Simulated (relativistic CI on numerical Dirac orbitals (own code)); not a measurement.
Method of calculation: Dirac-Coulomb-Breit CI, KLI orbitals optimised for each configuration, model QED (radiative potential, 1s self-energy scaled to tabulated hydrogen-like ionisation energies), unscaled Slater integrals (own radial code, finite nucleus).

The strongest absorption lines from the ground level of an ion, among the configurations computed and to levels below about 201 eV (vacuum wavelength in Å, gf): 67.314 (15), 68.389 (7.8), 71.407 (0.48), 74.323 (0.63), 76.592 (0.48), 85.037 (1.1), 85.156 (0.85), 87.161 (0.97).

Question: Which ion is it?
A. Cf27+
B. No31+
C. Cf29+
D. Fm29+

Answer: A. Cf27+ has 71 electrons and the ground level 5s2.5p6.5d3 4F_3/2; the strongest line goes to 5s2.5p6.5d2.5f 4G°_5/2. The pattern of lines fixes the number of electrons, and along that sequence the line energies rise steadily with the charge (about as its square where n changes within one kind of shell, about linearly where n is kept but much faster in heavy ions where fine structure, which grows about as Z⁴, sets the gap, and irregularly where shells cross), which fixes Z. Configurations outside the model, such as inner-shell arrays, can give stronger lines. At this charge energies of transitions that change n are usually good to better than 1 %, and those within a shell (Δn = 0) to a few per cent. Terms inside the open d or f shell come out 10 to 20 % too wide with unscaled integrals.

LS names give the leading component of a level, which can be under half, so a name can repeat, a term be missing and a line seem to break the LS rules.

Timing: the run behind this took 4 s (wall time) on one thread of Intel Xeon Platinum 8375C (Ice Lake). The host was shared, so the time is rough.
